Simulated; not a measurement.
Results of a calculation; reference values are marked as such.
Charge is removed step by step from the 7s down level of Mc, starting from [Rn] 5f14 6d10 7s(up 1, down 1) 7p3. Code: a radial shooting solver on a logarithmic mesh with Libxc functionals. Model: non-relativistic Kohn-Sham, PBE, spin-polarised, spherical densities, point nucleus; open shells are filled with parallel spins first (spin-orbit coupling, left out, can overturn this in heavy ions); relativity is left out, which matters for an element this heavy.

removed (e)  E - E(0) (eV)  eigenvalue (eV)  E minus straight line (eV)
0                    0.000           -9.182                       0.000
0.1                  0.950           -9.814                      -0.299
0.2                  1.963          -10.458                      -0.534
0.3                  3.042          -11.112                      -0.704
0.4                  4.186          -11.776                      -0.809
0.5                  5.397          -12.451                      -0.846
0.6                  6.677          -13.137                      -0.816
0.7                  8.025          -13.831                      -0.716
0.8                  9.443          -14.532                      -0.546
0.9                 10.931          -15.227                      -0.307
1                   12.487          -15.871                       0.000

Removing the whole electron costs 12.487 eV by Delta-SCF, against 9.182 eV from minus the eigenvalue at the starting occupation. Slater's transition state (half an electron removed) gives 12.451 eV. Integrating minus the eigenvalue over the occupation (Janak's theorem) gives 12.487 eV. The mean slope of the eigenvalue, de/dn, is 6.69 eV per electron.

Time and hardware: 11 timed runs behind this took 0.3 to 0.32 s of wall time each (median 0.31 s), on one thread (processor not recorded).
